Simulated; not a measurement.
Program: an electronic-structure code. Geometries: PBE0-D4/def2-TZVP. ΔE: electronic, gas phase. CBS: MP2 limit from def2 TZ/QZ plus the TZ coupled-cluster correction, frozen cores. DFT in def2-TZVPP. One conformer a species, not always the lowest.

Reaction (ligand exchange at the Si–N bond): `C[SiH2]N(C)[SiH3]` + `OB[SiH3]` → `C[SiH2]OB[SiH3]` + `CN[SiH3]`

| level | ΔE (kJ/mol) |
| --- | --- |
| PBE-D4 | -25.2 |
| r2SCAN0-D4 | -32.1 |
| BHLYP-D4 | -35.9 |
| PBE | -30.1 |
| LC-ωPBE | -32.0 |
| HF/def2-SVP | -38.7 |
| HF/def2-QZVPP | -50.4 |
| CCSD/CBS(def2) | -32.9 |

What does CCSD(T)/CBS give? (An estimate is asked.)

The calculation gave: -29.8 kJ/mol. The listed levels differ from it by 4.6, -2.3, -6.1, -0.3, -2.2, -8.9, -20.6, -3.1 kJ/mol.

Largest T1 diagnostic among the species: 0.014.

The D4 term adds +7.7 kJ/mol with B3LYP and +4.3 kJ/mol with PBE0; it sums over pairs of atoms, weighted by their polarisabilities, and B3LYP, whose exchange is more repulsive, gets the larger term. At CCSD(T), def2-SVP lies +9.7 kJ/mol from the extrapolated value and def2-TZVPP +1.2 kJ/mol.

B3LYP here is the variant with VWN-RPA as its local correlation; programs differ in this.

CCSD(T)/CBS has its own doubt, a few kJ/mol and more with outer-core shells, so smaller differences from it don't rank the levels.

Wall times of runs on species here: PBE0-D4/def2-TZVP vibrational analysis (4 runs), 57 s to 2.9 min each. They ran on 2 to 4 threads of various AMD EPYC and Arm Neoverse processors (where recorded), plus one NVIDIA H100 GPU for one of the runs. Some shared hosts and GPUs; development build.
